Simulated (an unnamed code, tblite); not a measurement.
Tin-oxo cages: gap (eV) at several levels, gas phase, relaxed structures; the unnamed code, xTB through tblite. Core potentials for Sn in the def2 sets, no spin–orbit coupling. The structures are stationary points that may keep the symmetry of their start.

```tsv
species	state	geometry	GFN1-xTB	GFN2-xTB	PBE-D4/def2-SVP	r2SCAN-D4/def2-SVP
[(RSn)12O14(OH)6]2+, R = Cl	singlet	r2SCAN-D4/def2-SVP	1.70	1.26	2.55	3.03
[(RSn)12O14(OH)6]2+, R = H	singlet	r2SCAN-D4/def2-SVP	3.18	2.75	4.04	4.56
[(RSn)12O14(OH)6]2+, R = F	singlet	r2SCAN-D4/def2-SVP	1.66	1.80	2.99	3.60
[(RSn)12O14(OH)6]2+, R = Me	singlet	PBE-D4/def2-SVP	2.74	2.32	3.54	4.00
[(RSn)12O14(OH)6]2+, R = Et	singlet	r2SCAN-D4/def2-SVP	2.73	2.27	3.39	3.82
```

(1) Estimate the column for PBE0-D4/def2-SVP.

(1) [(RSn)12O14(OH)6]2+, R = Cl 4.73; [(RSn)12O14(OH)6]2+, R = H 6.23; [(RSn)12O14(OH)6]2+, R = F 5.58; [(RSn)12O14(OH)6]2+, R = Me 5.59; [(RSn)12O14(OH)6]2+, R = Et 5.39.

Over the 5 species that have every level, the mean is 2.40 at GFN1-xTB, 2.08 at GFN2-xTB, 3.30 at PBE-D4/def2-SVP, 3.80 at r2SCAN-D4/def2-SVP, 5.51 at PBE0-D4/def2-SVP. Orbital gaps grow with the share of exact exchange and aren't one observable across functionals.

Hardware: 84 runs behind this (inputs of 50 to 122 atoms), on 1 to 11 threads of AMD EPYC 7R13, plus one NVIDIA H100 GPU for 44 of the runs. The hosts and some GPUs were shared with other jobs. The unnamed code was a development build.
